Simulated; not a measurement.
Correlation energies from several functionals, in hartree. Species: As3+ [Ar] 3d10 4s2; Tc2+ [Kr] 4d5; He [He]. Calculated with a radial shooting solver on a logarithmic mesh with Libxc functionals: non-relativistic Kohn-Sham, LDA (Slater exchange, Perdew-Wang correlation), spin-polarised, spherical densities, point nucleus. Every spin shell is full or empty, so the densities are truly spherical. Functionals are evaluated on that one density, not self-consistently.

| functional | As3+ | Tc2+ | He |
|---|---|---|---|
| PW92 | -2.8163 | -3.8591 | -0.11108 |
| Chachiyo | -2.7763 | -3.8023 | -0.10805 |
| PBEsol | -1.6916 | -2.3933 | -0.051556 |
| P86 | -1.6802 | -2.3843 | -0.043080 |
| PW91 | -1.6077 | -2.2828 | -0.044893 |
| AM05 | -2.5985 | -3.5862 | -0.096619 |
| revTPSS | -1.5011 | -2.1318 | -0.045428 |
| r2SCAN | -1.5001 | -2.1140 | -0.037642 |

Time and hardware: 3 timed runs behind this took 0.11 to 0.27 s of wall time each, on one thread (processor not recorded).
